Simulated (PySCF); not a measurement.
Compounds:

A. SMILES ClC[SiH]1OCCCO1
B. SMILES COC(=O)/P=C(\C)[SiH3]
C. `C=CO[SiH2]OCC(F)(F)F`
D. `C=Cc1nn(C(C)C)cp1`
E. `InChI=1S/C7H11N2P/c1-2-7-8-9(5-10-7)6-3-4-6/h5-6H,2-4H2,1H3`

Spectrum 1. 13C{1H} NMR (computed): δ 183.0 (C), 158.4 (CH), 141.7 (CH), 122.5 (CH2), 58.2 (CH), 25.7 (CH3).

Spectrum 2. 13C{1H} NMR (computed): δ 222.5 (C), 184.3 (C), 53.3 (CH3), 29.8 (CH3).

Spectrum 3. 13C{1H} NMR (computed): δ 190.4 (C), 162.9 (CH), 37.9 (CH), 28.8 (CH2), 16.0 (CH3), 10.9 (CH2).

Spectrum 4. 13C{1H} NMR (computed): δ 67.1 (CH2), 36.0 (CH2), 30.3 (CH2).

Spectrum 5. 13C{1H} NMR (computed): δ 155.2 (CH), 133.1 (C), 95.6 (CH2), 66.0 (CH2).

Method: coordinates at the GFN2-xTB level, shielding tensors at PBE0/pcSseg-1 (GIAO), in PySCF 2.14 (relativity neglected, one computed conformer, rapidly exchanging positions averaged, isolated molecule).

Scale: TMS for 13C (σref 186.93) (reference shieldings calculated alike). Splittings of carbon signals by F and P are missing where no couplings were computed. Shifts are as computed. Against solution values, carbons near 30 ppm lie about +3 ppm off and those near 130 ppm about +5 ppm; carbons on Cl a further +6 ppm. Of 1211 compounds with measured shifts, 218 miss one by over three times the rms of a fit or turn the order of signals round; such compounds aren't used in these exercises. Carbons bonded to Cl come out too deshielded.

Question: Match each spectrum to its structure.

Answer: 1–D, 2–B, 3–E, 4–A, 5–C.

- Spectrum 1 (D): 6 13C signals; δC 158.4 is an aromatic CH next to a ring nitrogen; δC 141.7 is an alkene CH.
- Spectrum 2 (B): 4 13C signals; δC 53.3 is a methyl carbon bonded to O; δC 29.8 is a methyl carbon.
- Spectrum 3 (E): 6 13C signals; δC 162.9 is an aromatic CH next to a ring nitrogen; δC 37.9 is a three-membered-ring carbon.
- Spectrum 4 (A): 3 13C signals; δC 67.1 is an sp3 CH2 bonded to O; δC 36.0 is an sp3 CH2 in a ring.
- Spectrum 5 (C): 4 13C signals; δC 155.2 is an alkene carbon bearing oxygen; δC 133.1 is a CF3 carbon.

Time and hardware: 5 timed runs behind this (PBE0/pcSseg-1 NMR shielding; inputs of 17 to 21 atoms) needed 40 s to 2.3 min of wall time each (median 53 s), on one thread of various Arm Neoverse and Intel Xeon processors (where recorded). Some hosts were shared with other jobs, which can slow a run.
